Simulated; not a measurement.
`[NH2][Cd][OH]` + `C[CH2][GeH]` → `C[CH2][Cd][NH2]` + `[OH][GeH]`  (redistribution)

Program: an electronic-structure code. Geometries: PBE0-D4/def2-TZVP. ΔE: electronic, gas phase. CBS: MP2 limit from def2 TZ/QZ plus the TZ coupled-cluster correction, frozen cores. DFT in def2-TZVPP. Elements past krypton have def2 core potentials. For Cd, Ge outer-core shells are correlated without core-valence functions, which leaves a few kJ/mol of doubt a bond. Scalar relativity is left out up to krypton. One conformer a species, not always the lowest.

(1) Is it downhill or uphill in electronic energy at CCSD(T)/CBS, and by how much? (Best estimate.)

(2) What do these levels give: LDA (SPW92), ωB97M-V, r2SCAN, RPA@PBE/def2-TZVPP, CCSD/def2-SVP, HF/CBS(def2)? (Best estimate.)

Largest T1 diagnostic among the species: 0.016.

Answers

(1) The calculation gave: Downhill: ΔE = -63.3 kJ/mol.

(2) The calculation gave: LDA (SPW92) -76.6, ωB97M-V -70.1, r2SCAN -71.0, RPA@PBE/def2-TZVPP -72.0, CCSD/def2-SVP -72.0, HF/CBS(def2) -57.1 kJ/mol.

Leaving LDA and LC-ωPBE aside and taking each functional with its dispersion term where it has one, the values, not all of them listed here, spread over 5.9 kJ/mol, from B2PLYP to BHLYP-D4. LDA lies −4.8 kJ/mol from PBE without D4. From PBE to PBE0 (25 % exact exchange), in def2-TZVPP and without D4, ΔE moves by +3.1 kJ/mol.

Wall times of runs on species here (4 to 11 atoms): BHLYP-D4/def2-TZVPP single point (4 runs), 0.76 to 3.4 s each; PBE0-D4/def2-TZVP vibrational analysis (4 runs), 14 s to 2.1 min each. They ran on 2 to 4 threads of various AMD EPYC and Intel Xeon processors. The hosts were shared, so the times are rough. The program was a development build.
